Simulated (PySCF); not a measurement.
**Telling isomers of C6H8F2O apart by NMR**

PySCF 2.14 calculation with σ from GIAO-PBE0/pcSseg-1 and GFN2-xTB geometry; a single conformation, non-relativistic Hamiltonian, in vacuum, fast rotation and ring inversion assumed for equivalent nuclei.

Referencing at the same level of theory: TMS for 1H (31.72 ppm), 13C (186.93 ppm). Splittings of carbon signals by F and P are missing where no couplings were computed. Where no couplings were computed, multiplicities follow the n + 1 count of equivalent neighbours, and m marks all less simple cases (inequivalent or close neighbours, rings, F or P nearby). Shifts are as computed. Against solution values, carbons near 30 ppm lie about +3 ppm off and those near 130 ppm about +5 ppm. Of 1211 compounds with measured shifts, 218 miss one by over three times the rms of a fit or turn the order of signals round; such compounds aren't used in these exercises.

(1) Tabulate the signals of `CC1(C)C[C@@]1(F)C(=O)F`, `C=CC(=C)COC(F)F`, `C=C/C=C/COC(F)F` and their relative energies.

(2) What is the quickest way to tell CC1(C)C[C@@]1(F)C(=O)F from C=C/C=C/COC(F)F?

(3) What is the quickest way to tell C=CC(=C)COC(F)F from C=C/C=C/COC(F)F?

(4) What is the quickest way to tell CC1(C)C[C@@]1(F)C(=O)F from C=CC(=C)COC(F)F?

## Answers

(1) 
| SMILES | carbon types | δC | δH | E rel. (kcal/mol) |
| --- | --- | --- | --- | --- |
| CC1(C)C[C@@]1(F)C(=O)F | 3×C 1×CH2 2×CH3 | 172.3, 81.5, 36.3, 34.1, 22.1, 20.3 | 1.54 (s, 3H), 1.42 (s, 3H), 1.42 (m, 1H), 1.39 (m, 1H) | 0.0 |
| C=CC(=C)COC(F)F | 1×C 2×CH 3×CH2 | 149.0, 144.1, 130.2, 124.6, 123.0, 65.0 | 6.69 (m, 1H), 6.52 (m, 1H), 5.85 (m, 1H), 5.71 (m, 1H), 5.67 (m, 1H), 5.59 (m, 1H), 4.76 (s, 2H) | 20.3 |
| C=C/C=C/COC(F)F | 4×CH 2×CH2 | 146.9, 143.9, 135.0, 129.0, 123.5, 72.1 | 6.69 (m, 1H), 6.52 (m, 1H), 6.37 (m, 1H), 5.96 (m, 1H), 5.70 (m, 1H), 5.64 (m, 1H), 4.59 (d, 2H) | 20.0 |

Energies are electronic energies at PBE0/pcSseg-1 on these geometries, without zero-point or thermal terms, each for the one conformer computed, which needn't be the lowest.

(2) Both give the same number of carbon signals, but DEPT or the intensities differ. The first has a carbonyl carbon (C) at 172.3 ppm, the second an alkene CH at 146.9 ppm. In the proton spectra the most deshielded non-exchanging signals are 1.54 (s, 3H) and 6.69 (m, 1H).

(3) Both give the same number of carbon signals, but DEPT or the intensities differ. The first has a fully substituted alkene carbon (C) at 149.0 ppm, the second an alkene CH at 135.0 ppm. Their most deshielded carbons lie at 149.0 and 146.9 ppm.

(4) Both give the same number of carbon signals, but DEPT or the intensities differ. The first has a three-membered-ring carbon (C) at 81.5 ppm, the second an alkene CH at 144.1 ppm. Their most deshielded carbons lie at 172.3 and 149.0 ppm. In the proton spectra the most deshielded non-exchanging signals are 1.54 (s, 3H) and 6.69 (m, 1H).

Cost: 3 timed runs behind this (PBE0/pcSseg-1 NMR shielding; inputs of 17 atoms) took 39 to 49 s of wall time each, on one thread of Arm Neoverse V1 or Intel Xeon at 2.7 GHz. The hosts were shared with other jobs.
